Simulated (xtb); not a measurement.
H₄Al₂F₂O₄, singlet, geometry from GFN2-xTB (such geometries of metal compounds can be far from the true shape); GFN1-xTB (xtb).

Input for xtb:
```
$ xtb mol.xyz --gfn 1 --opt --json

# file mol.xyz
12

Al     1.35802016     0.01634405    -0.02034823
Al    -1.35802016    -0.01634405     0.02034823
F     -0.01434739     1.19837546     0.00502590
O      2.07830970     0.01884421     1.43971609
H      2.36678436     0.01854016     2.33571943
O      2.09992097     0.03132440    -1.47436273
H      2.17978210     0.03621964    -2.41360397
F      0.01434739    -1.19837546    -0.00502590
O     -2.09992097    -0.03132440     1.47436273
H     -2.17978210    -0.03621964     2.41360397
O     -2.07830970    -0.01884421    -1.43971609
H     -2.36678436    -0.01854016    -2.33571943
```

Problem. Predict the main parts of the log of this xtb run.

Solution. 
```
   ID    Z sym.   atoms
    1   13 Al     1, 2
    2    9 F      3, 8
    3    8 O      4, 6, 9, 11
    4    1 H      5, 7, 10, 12

           -------------------------------------------------
          |                Calculation Setup                |
           -------------------------------------------------

           -------------------------------------------------
          |                 G F N 1 - x T B                 |
           -------------------------------------------------

          ...................................................
          :                      SETUP                      :
          :.................................................:
          :  # basis functions                  52          :
          :  # atomic orbitals                  50          :
          :  # shells                           26          :
          :  # electrons                        48          :
          :  # halogen bonds                     0          :
          :  max. iterations                   250          :
          :  Hamiltonian                  GFN1-xTB          :
          :  restarted?                      false          :
          :  GBSA solvation                  false          :
          :  PC potential                    false          :
          :  electronic temp.          300.0000000     K    :
          :  accuracy                    1.0000000          :
          :  -> integral cutoff          0.2500000E+02      :
          :  -> integral neglect         0.1000000E-07      :
          :  -> SCF convergence          0.1000000E-05 Eh   :
          :  -> wf. convergence          0.2000000E-04 e    :
          :  Broyden damping             0.4000000          :
          :  net charge                          0          :
          :  unpaired electrons                  0          :
          ...................................................

 iter      E             dE          RMSdq      gap      omega  full diag
   1    -34.3531333 -0.343531E+02  0.749E+00    6.81       0.0  T
   2    -34.3734393 -0.203060E-01  0.429E+00    6.15       1.0  T
   3    -34.3712742  0.216511E-02  0.744E-01    6.23       1.0  T
   4    -34.3748905 -0.361628E-02  0.736E-02    6.11       1.0  T
   5    -34.3749290 -0.385713E-04  0.175E-02    6.16       1.6  T
   6    -34.3749305 -0.148919E-05  0.115E-03    6.15      25.1  T
   7    -34.3749305 -0.231043E-07  0.705E-05    6.15     409.6  T
[...]
 * total energy  :   -34.2247595 Eh     change       -0.5620372E-03 Eh
 * total energy  :   -34.2249741 Eh     change       -0.2146420E-03 Eh
 * total energy  :   -34.2252799 Eh     change       -0.3057250E-03 Eh
 * total energy  :   -34.2253838 Eh     change       -0.1039615E-03 Eh
 * total energy  :   -34.2255303 Eh     change       -0.1464260E-03 Eh
 * total energy  :   -34.2256632 Eh     change       -0.1329764E-03 Eh
 * total energy  :   -34.2258931 Eh     change       -0.2298359E-03 Eh
 * total energy  :   -34.2260249 Eh     change       -0.1318405E-03 Eh
 * total energy  :   -34.2261463 Eh     change       -0.1214403E-03 Eh
 * total energy  :   -34.2261740 Eh     change       -0.2769285E-04 Eh
 * total energy  :   -34.2261830 Eh     change       -0.8969156E-05 Eh
 * total energy  :   -34.2261872 Eh     change       -0.4148512E-05 Eh
   *** GEOMETRY OPTIMIZATION CONVERGED AFTER 25 ITERATIONS ***
         :: total energy             -34.226187158143 Eh    ::
[...]
 ---------------------------------------------------------------------------

Topologies differ in total number of bonds
Writing topology from bond orders to xtbtopo.mol

 dipole moment from electron density (au)
     X       Y       Z
  -0.0000  -0.0000   0.0000  total (Debye):    0.000

           -------------------------------------------------
          |                Geometry Summary                 |
           -------------------------------------------------

      molecular mass/u    :      159.9892661
   center of mass at/Å    :        0.0000000       0.0000000       0.0000000
  moments of inertia/u·Å² :        0.2040126E+03   0.4938464E+03   0.5890247E+03
rotational constants/cm⁻¹ :        0.8263037E-01   0.3413538E-01   0.2861957E-01

 * 12 selected distances

     #   Z          #   Z                                           value/Å
     1  13 Al       3   9 F                                       1.8068420
     2  13 Al       3   9 F                                       1.8068420
     1  13 Al       4   8 O                                       1.6735068
     4   8 O        5   1 H                                       0.9546819
     1  13 Al       6   8 O                                       1.6743040
     6   8 O        7   1 H                                       0.9551366
     1  13 Al       8   9 F                                       1.8068420
     2  13 Al       8   9 F                                       1.8068420 (max)
     2  13 Al       9   8 O                                       1.6743040
     9   8 O       10   1 H                                       0.9551366
     2  13 Al      11   8 O                                       1.6735068
    11   8 O       12   1 H                                       0.9546819 (min)

 * 3 distinct bonds (by element types)

   Z      Z             #   av. dist./Å        max./Å        min./Å
   1 H    8 O           4     0.9549093     0.9551366     0.9546819
   8 O   13 Al          4     1.6739054     1.6743040     1.6735068
   9 F   13 Al          4     1.8068420     1.8068420     1.8068420

optimized geometry written to: xtbopt.xyz

           -------------------------------------------------
          | TOTAL ENERGY              -34.226187158143 Eh   |
          | GRADIENT NORM               0.000619339333 Eh/α |
          | HOMO-LUMO GAP               6.216203974277 eV   |
           -------------------------------------------------

normal termination of xtb
```
